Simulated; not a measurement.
Geometry (Å), basis def2-SVPD:
```xyz
3

Ca     0.08876    -1.41845    -0.20576
Cl     0.91081     1.02699    -0.79132
Cl    -1.01523     0.64177     1.03340
```

Output of a run of the program:

```
WARN dft: RAYON_NUM_THREADS=1 ignored (pool sized by the plan → 1); use --threads N
Functional definition: HF
integrals: 0.11 GiB planned
799 factors; integrals over basis functions are off by at most 2.5e-4 eV
mean field: 0.31 GiB planned
mean field evaluation 1: about -43413.7039 eV, gradient 8.3e0 eV
mean field evaluation 2: about -43413.7155 eV, gradient 8.3e0 eV
mean field evaluation 4: about -43414.6035 eV, gradient 1.2e0 eV
mean field evaluation 8: about -43414.6517 eV, gradient 6.5e-3 eV
mean field evaluation 16: about -43414.5870 eV, gradient 1.2e0 eV
mean field evaluation 32: about -43412.9750 eV, gradient 8.7e-2 eV
mean field evaluation 64: about -43412.6556 eV, gradient 2.1e-3 eV
mean field evaluation 96: about -43412.3322 eV, gradient 1.1e-2 eV
mean field -43414.65166161 eV, -1595.4590210564 hartree, gradient 1.4e-6 eV, S^2 2.021405; 6 other end points of the search recorded, 0 dependent functions left out
determinant -43414.65166161 eV, -1595.4590210564 hartree, with singles and doubles -43423.49881467 eV, -1595.7841479346 hartree
determinant -43412.97434662 eV, -1595.3973808674 hartree, with singles and doubles -43421.98900312 eV, -1595.7286633834 hartree
determinant -43412.74913841 eV, -1595.3891046184 hartree, with singles and doubles -43421.62789627 eV, -1595.7153929514 hartree
determinant -43412.65555667 eV, -1595.3856655527 hartree, with singles and doubles -43421.58283158 eV, -1595.7137368544 hartree
determinant -43412.28579809 eV, -1595.3720771755 hartree, with singles and doubles -43421.36214678 eV, -1595.7056268379 hartree
determinant -43414.65166161 eV, -1595.4590210564 hartree, with singles and doubles -43423.52037401 eV, -1595.7849402255 hartree
19 core orbitals not correlated
reference -43414.65166161 eV, -1595.4590210564 hartree; 9, 7 occupied and 53, 55 virtual orbitals, 799 factors
densities: 0.40 GiB planned
second order -8.13827340 eV of doubles, -0.00000000 eV of singles
coupled cluster: 0.31 GiB planned
cycle   1  -8.86929823 eV  change   -5.9e-4 eV  update   8.2e-4
cycle   2  -8.86943716 eV  change   -1.4e-4 eV  update   5.6e-4
cycle   3  -8.86944663 eV  change   -9.5e-6 eV  update   3.2e-4
cycle   4  -8.86933012 eV  change    1.2e-4 eV  update   1.0e-4
cycle   5  -8.86940585 eV  change   -7.6e-5 eV  update   4.9e-5
cycle   6  -8.86947712 eV  change   -7.1e-5 eV  update   3.4e-5
cycle   7  -8.86945489 eV  change    2.2e-5 eV  update   2.1e-5
cycle   8  -8.86943833 eV  change    1.7e-5 eV  update   8.6e-6
cycle   9  -8.86943965 eV  change   -1.3e-6 eV  update   2.5e-6
cycle  10  -8.86944023 eV  change   -5.7e-7 eV  update   9.0e-7
cycle  11  -8.86944085 eV  change   -6.2e-7 eV  update   3.9e-7
perturbative correction -0.24877464 eV, -0.0091422994 hartree
the calculation of the forces begins
Total energy: -43423.76987710 eV, -1595.7941092952 hartree
Atom 0 at     0.088759    -1.418447    -0.205764 Å, force     0.042567    -0.680258    -0.098680 eV/Å
Atom 1 at     0.910811     1.026991    -0.791324 Å, force     0.063043     0.356995    -0.030550 eV/Å
Atom 2 at    -1.015233     0.641770     1.033398 Å, force    -0.105610     0.323263     0.129230 eV/Å
Dipole moment:     0.028724    -0.459030    -0.066588 e Å
```

**Question.** Write an input that produces this run.

**Answer.** Several could match; the one computed here: 
Input:
```yaml
crystal:
  periodic: [false, false, false]
  atoms:
    - {symbol: Ca, position_ang: [0.08875885, -1.41844700, -0.20576368]}
    - {symbol: Cl, position_ang: [0.91081076, 1.02699086, -0.79132355]}
    - {symbol: Cl, position_ang: [-1.01523293, 0.64177031, 1.03339847]}
basis:
  gaussian:
    orbitals: def2-SVPD
magnetization: {spin_polarized: true, initial_magnetization: 2}
correlation: {method: ccsd_t, electrons: outside_noble_gas}
output: {forces: true}
```
